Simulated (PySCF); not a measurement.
Bonds (- single, = double, # triple, : aromatic): C1#C2 1.197 Å, C2-C3 1.441 Å, C3-Si4 1.913 Å. C1 carries H5; C3 carries H6, H7; Si4 carries H8, H9, H10.

PySCF 2.14.0 with density-fitted response routines calculation with PBE0/pcSseg-1 with gauge-including orbitals and GFN2-xTB structure; no solvent model, single conformer, relativity neglected, one averaged value for each set of equivalent atoms.

Predict the 2D correlation tables (HSQC, COSY, HMBC).

Answers



HSQC (one-bond C–H):
```
          δH         δC
1.81 (H6/H7)  -0.5 (C3)
   1.29 (H5)  73.3 (C1)
```

COSY cross peaks (H two or three bonds apart, from the bond graph; peaks can be absent where the dihedral angle is near 90°):
```
              δH            δH
3.98 (H8/H9/H10)  1.81 (H6/H7)
```

HMBC (two and three bonds, from the bond graph):
```
              δH                    δC
3.98 (H8/H9/H10)  85.8 (C2), -0.5 (C3)
    1.81 (H6/H7)  85.8 (C2), 73.3 (C1)
       1.29 (H5)  85.8 (C2), -0.5 (C3)
```

Chemical shifts δ = σref − σ; $^{1}$H (31.72 ppm), $^{13}$C (186.93 ppm) against TMS, all at this level.

Shifts are as computed. Against solution values, carbons near 30 ppm lie about +3 ppm off and those near 130 ppm about +5 ppm. Of 1211 compounds with measured shifts, 218 miss one by over three times the rms of a fit or turn the order of signals round; such compounds aren't used in these exercises.

The PBE0/pcSseg-1 NMR shielding run behind this (10 atoms in its input) took 24 s of wall time on one thread (processor not recorded).
